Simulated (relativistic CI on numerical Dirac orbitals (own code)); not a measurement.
# Radial parameters of Md10+

Calculated at this level of theory: Dirac-Coulomb-Breit CI, KLI orbitals optimised for each configuration, a model potential for QED, unscaled Slater integrals (own radial code, finite nucleus).

Slater integrals F^k, G^k are unscaled and averaged over j, outside the closed core [Xe] 4f14 5d10 6p6; ζ comes from projecting the Hamiltonian with its Breit term on Σ l·s of the shell.

- 5f⁵6s²: F^2(5f,5f) = 117160, F^4(5f,5f) = 78414, F^6(5f,5f) = 58347, ζ(5f) = 6598.3 cm⁻¹; <r>(5f) = 0.87, <r^2>(5f) = 0.8718 (bohr units).
- 5f⁷: F^2(5f,5f) = 115530, F^4(5f,5f) = 77215, F^6(5f,5f) = 57406, ζ(5f) = 6369.2 cm⁻¹; <r>(5f) = 0.8816, <r^2>(5f) = 0.8965 (bohr units).
- 5f⁶6s: F^2(5f,5f) = 116350, F^4(5f,5f) = 77817, F^6(5f,5f) = 57878, ζ(5f) = 6482.5, G^3(5f,6s) = 53111 cm⁻¹; <r>(5f) = 0.8758, <r^2>(5f) = 0.884, <r>(6s) = 1.115, <r^2>(6s) = 1.379 (bohr units).

Averages of the first 9 configurations, taken without configuration mixing, which lowers the lowest level and can move excited configurations by several eV; other configurations of the list can lie among them:

```csv
Configuration,Parity,States,Average energy above the lowest level (eV)
5f⁵6s²,odd,2002,12.3
5f⁷,odd,3432,114.8
5f⁶6s,even,6006,62.7
5f⁴6s²7s,even,2002,84.8
5f⁴6s²7p,odd,6006,102.0
5f³6s²7s²,odd,364,164.9
5f⁴6s²8s,even,2002,128.5
5f³6s²7s7p,even,4368,181.5
5f⁵7s²,odd,2002,259.8
```

The run behind this needed 2.1 s of wall time on one thread (processor not recorded).
